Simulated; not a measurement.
An input meant for cis-Fe(H2O)2(hfac)2 (C₁₀H₆F₁₂FeO₆) (charge 0, septet).

```yaml
crystal:
  periodic: [true, true, true]
  atoms:
    - {symbol: Fe, position_ang: [0.295297, -0.062962, 0.483026]}
    - {symbol: O, position_ang: [0.552862, -0.471801, 2.666252]}
    - {symbol: H, position_ang: [1.526259, -0.352300, 2.689955]}
    - {symbol: H, position_ang: [0.458555, -1.446189, 2.584662]}
    - {symbol: O, position_ang: [2.575617, 0.223531, 0.864236]}
    - {symbol: H, position_ang: [2.431794, 1.198444, 0.815337]}
    - {symbol: H, position_ang: [3.136517, 0.005972, 0.096120]}
    - {symbol: O, position_ang: [-1.637186, 0.323844, 0.513496]}
    - {symbol: C, position_ang: [-2.227757, 1.435072, 0.699209]}
    - {symbol: C, position_ang: [-3.763635, 1.346475, 0.635288]}
    - {symbol: F, position_ang: [-4.219964, 0.506493, 1.586548]}
    - {symbol: F, position_ang: [-4.152243, 0.870449, -0.564267]}
    - {symbol: F, position_ang: [-4.354204, 2.547900, 0.820791]}
    - {symbol: C, position_ang: [-1.617044, 2.686030, 0.938149]}
    - {symbol: C, position_ang: [-0.224280, 2.833738, 0.985326]}
    - {symbol: C, position_ang: [0.387032, 4.219914, 1.238841]}
    - {symbol: F, position_ang: [1.227692, 4.548114, 0.233836]}
    - {symbol: F, position_ang: [1.104676, 4.204363, 2.384533]}
    - {symbol: F, position_ang: [-0.544181, 5.189100, 1.341400]}
    - {symbol: O, position_ang: [0.648662, 1.906484, 0.841817]}
    - {symbol: H, position_ang: [-2.250134, 3.568589, 1.078099]}
    - {symbol: O, position_ang: [0.554593, -2.091342, 0.608266]}
    - {symbol: C, position_ang: [0.677560, -2.921709, -0.355619]}
    - {symbol: C, position_ang: [0.730035, -4.391045, 0.097781]}
    - {symbol: F, position_ang: [1.757810, -4.569814, 0.957871]}
    - {symbol: F, position_ang: [0.893939, -5.247513, -0.931607]}
    - {symbol: F, position_ang: [-0.408595, -4.719877, 0.741363]}
    - {symbol: C, position_ang: [0.774835, -2.618291, -1.722768]}
    - {symbol: C, position_ang: [0.718050, -1.287820, -2.190393]}
    - {symbol: C, position_ang: [0.837176, -1.013486, -3.701003]}
    - {symbol: F, position_ang: [1.936212, -0.264009, -3.943821]}
    - {symbol: F, position_ang: [-0.236917, -0.332686, -4.141232]}
    - {symbol: F, position_ang: [0.942153, -2.149659, -4.423974]}
    - {symbol: O, position_ang: [0.580522, -0.239632, -1.483292]}
    - {symbol: H, position_ang: [0.888290, -3.434366, -2.444223]}
basis:
  gaussian: {orbitals: def2-mTZVPP, fitting: {mean_field: def2-universal-jkfit}}
magnetization: {spin_polarized: true, initial_magnetization: 6}
hamiltonian: {xc: {name: B2GP-PLYP}}
scf: {omitted_lower_state_checks: [starts]}
output: {forces: true}
```

```sh
$ dft run in.yaml --threads 2 --pin off --events-out ev --progress --plain --max-ram 22528MiB --backend cuda --devices 0, --max-vram 18GiB
```

Output, abridged:

```
Error: YAML parse error: error: line 2 column 3: crystal: missing field `lattice` (a structure is typed as `lattice` and `atoms`, a molecule's as `atoms` in Å alone, or read from a run's directory, `checkpoint`)
 --> <input>:2:3
1 | crystal:
2 |   periodic: [true, true, true]
3 |   atoms:
4 |     - {symbol: Fe, position_ang: [0.295297, -0.062962, 0.483026]}
```

In this input the species is marked periodic without a cell. The input was rejected before any iteration.

The calculation behind this (35 atoms in its input) lasted 0.06 s of wall time on one NVIDIA H100 GPU, with 2 threads of AMD EPYC 7R13. The host and GPU were shared, and the program was a development build.
